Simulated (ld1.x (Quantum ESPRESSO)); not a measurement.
# Configuration tests for Am (Z = 95) (TM)

* Element: americium (Am)
* Generator: ld1.x (Quantum ESPRESSO) 7.5
* Type: norm-conserving Troullier–Martins (Kleinman–Bylander form)
* Functional: PBEsol
* Relativity: scalar-relativistic
* Frozen core: [Xe] 4f14 5d10
* Valence charge: 17
* Reference configuration: 5f6.5 6s2 6p6 6d0.5 7s2 7p0
* Partial waves: 6p (bound): rc 2.15 bohr; 6d (bound): rc 2.90 bohr; 5f (bound): rc 1.70 bohr; 6s (bound): rc 1.75 bohr
* Local potential: the s channel
* Core correction: a·sin(br)/r model core, default radius (core density twice the valence density)

Occupied shells without a wave of their own: 7s. They enter only through the test configuration that unscreens the potential, and ld1.x also counts them in the model core charge.

Energies are relative to the spin-unpolarised reference configuration 5f6.5 6s2 6p6 6d0.5 7s2 7p0; without spin polarisation the order of configurations can differ from experiment. The frozen-core shift is the all-electron ΔE with the core orbitals held at their reference shape minus the fully relaxed ΔE.

ld1.x takes every shell without a wave as core, so the model core holds the 7s electrons as well and exchange and correlation see them twice. This cancels in the reference configuration, but the file is broken for other ones, and its errors say nothing about a proper core correction.

| valence configuration | charge | ΔE all-electron (eV) | error AE − PS (meV) | frozen-core shift (meV) |
| --- | --- | --- | --- | --- |
| 5f7 6s2 6p6 6d0 7s2 7p0 | 0 | -1.004 | -23 | +31 |
| 5f7 6s2 6p6 6d0 7s1 7p0 | +1 | 5.414 | -501 | +40 |
| 5f7 6s2 6p6 6d0 7s0 7p0 | +2 | 17.215 | -1522 | +51 |
| 5f8 6s2 6p6 6d0 7s0 7p0 | +1 | 6.955 | -887 | +114 |
| 5f6 6s2 6p6 6d0 7s2 7p0 | +1 | 6.952 | -9.5 | -21 |
| 5f6 6s2 6p6 6d0 7s0 7p0 | +3 | 39.931 | -2156 | -5.3 |
| 5f7 6s2 6p6 6d0 7s0 7p1 | +1 | 9.437 | -846 | +44 |

These tests converged, but a pseudo level misses the all-electron one widely, so the file describes the atom poorly there or has found another state: 5f7 6s2 6p6 6d0 7s0 7p0: empty 7s by 7.6 eV; 5f8 6s2 6p6 6d0 7s0 7p0: empty 7s by 4.8 eV. A variational frozen-core shift is positive and of second order in the change. This column holds negative values, so the frozen-core run of ld1.x carries numerical noise or an error of first order here, and the column gives no more than the rough size of the effect.

Time and hardware: the run behind this took 4.4 s on one thread (processor not recorded).
